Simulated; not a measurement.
Results of a calculation; reference values are marked as such.
All-electron atom: Fr33+ in [Kr] 4d10 4f8. Code: a radial shooting solver on a logarithmic mesh with Libxc functionals. Model: Dirac Kohn-Sham, exchange-only PBE, spin-unpolarised, spherical densities, finite nucleus; open shells fill j = l - 1/2 first; Fermi nuclear charge, rms radius 5.6951 fm.

Unscreened Slater integrals over Kohn-Sham orbitals (cm^-1). Large and small components are both included.

F0(4f7/2,4f7/2): 562210
F2(4f7/2,4f7/2): 296580
F4(4f7/2,4f7/2): 193200
F6(4f7/2,4f7/2): 141240
F0(4f7/2,4f5/2): 565300
F2(4f7/2,4f5/2): 297750
F4(4f7/2,4f5/2): 193860
G2(4f7/2,4f5/2): 295190
G4(4f7/2,4f5/2): 192270
G6(4f7/2,4f5/2): 140550
F0(4f7/2,4d5/2): 541710
F2(4f7/2,4d5/2): 270620
F4(4f7/2,4d5/2): 175840
G1(4f7/2,4d5/2): 285820
G3(4f7/2,4d5/2): 194290
G5(4f7/2,4d5/2): 141860
F0(4f7/2,4d3/2): 548780
F2(4f7/2,4d3/2): 275290
G3(4f7/2,4d3/2): 199090
G5(4f7/2,4d3/2): 144990
F0(4f5/2,4f5/2): 568470
F2(4f5/2,4f5/2): 299010
F4(4f5/2,4f5/2): 194590
F0(4f5/2,4d5/2): 544400
F2(4f5/2,4d5/2): 270710
F4(4f5/2,4d5/2): 175500
G1(4f5/2,4d5/2): 283360
G3(4f5/2,4d5/2): 192700
G5(4f5/2,4d5/2): 140730
F0(4f5/2,4d3/2): 551600
F2(4f5/2,4d3/2): 275540
G1(4f5/2,4d3/2): 295060
G3(4f5/2,4d3/2): 199420
F0(4d5/2,4d5/2): 531460
F2(4d5/2,4d5/2): 271220
F4(4d5/2,4d5/2): 183880
F0(4d5/2,4d3/2): 537800
F2(4d5/2,4d3/2): 273750
G2(4d5/2,4d3/2): 272000
G4(4d5/2,4d3/2): 184470
F0(4d3/2,4d3/2): 544470
F2(4d3/2,4d3/2): 276840

The calculation behind this took 0.12 s on one thread (processor not recorded).
